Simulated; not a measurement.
Two structures of C2H4FI, closed shell, reached by relaxing down either side of one saddle point (PBE0-D4/def2-TZVP). Energies are electronic, without zero-point energy. Program: an electronic-structure code. Basis: def2-TZVPP and def2-QZVPP. Cores are frozen in the correlated methods. Filled d shells of the heavier atoms are correlated. Core potentials replace the inner electrons of the atoms past krypton. The def2 sets are not built for correlating such inner shells, so the correlated values are less sure here. Extrapolation: Hartree–Fock as exp(−7.88 √X), correlation as X^−2.97. First:

```csv
atom,x (Å),y (Å),z (Å)
I1,-1.4299,-1.2381,1.4686
C2,-0.0852,-0.7059,-0.1079
H3,-0.5669,-1.0180,-1.0330
H4,0.8168,-1.2928,0.0537
C5,0.2141,0.7635,-0.1424
F6,0.8996,1.1540,0.9846
H7,0.8506,0.9770,-1.0104
H8,-0.6990,1.3603,-0.2132
```

Second:

```
8
angstrom
I -2.7991 -0.2664 1.6353
C 0.6127 -0.6156 -0.4383
H 0.0993 -1.0943 -1.2606
H 1.0302 -1.2263 0.3520
C 0.7406 0.6979 -0.4357
F 1.3690 1.3487 0.5416
H 0.3576 1.3706 -1.1955
H -1.4102 -0.2145 0.8013
```

**Question.** Which bonds change from the first to the second?

**Answer.** C₂H₄FI (FCCI) → C₂H₃F (C=CF) + HI; bonds formed: I1–H8; bonds broken: I1–C2, C5–H8.

**Question.** Give the saddle point's structure and its height above each. (Judge from chemistry; the value comes from the calculation.)

**Answer.** By the calculation: 2.824 eV above the first and 1.908 eV above the second (CCSD(T) at an estimated basis limit (MP2 extrapolated from triple and quadruple zeta, plus CCSD(T) − MP2 in triple zeta)).
```
atom    x (Å)    y (Å)    z (Å)
  I1  -2.1840  -0.6795   1.2808
  C2   0.3927  -0.6941  -0.3001
  H3  -0.1793  -1.1878  -1.0734
  H4   0.9147  -1.3005   0.4298
  C5   0.3800   0.6931  -0.2166
  F6   1.2284   1.2802   0.6516
  H7   0.1931   1.2994  -1.1025
  H8  -0.7454   0.5892   0.3307
```

No T1 diagnostic of these runs exceeds 0.033. The T1 diagnostic is large here, which may signal multireference character or strong orbital relaxation, so CCSD(T) is less sure.

For scale, one of the runs: CCSD(T)/def2-TZVPP, 199 basis functions (an equivalent command: `dft run in.yaml --threads 4`). Hardware: 4 CPU threads, shared host. Wall time 84 s; peak host memory 2.9 GiB.
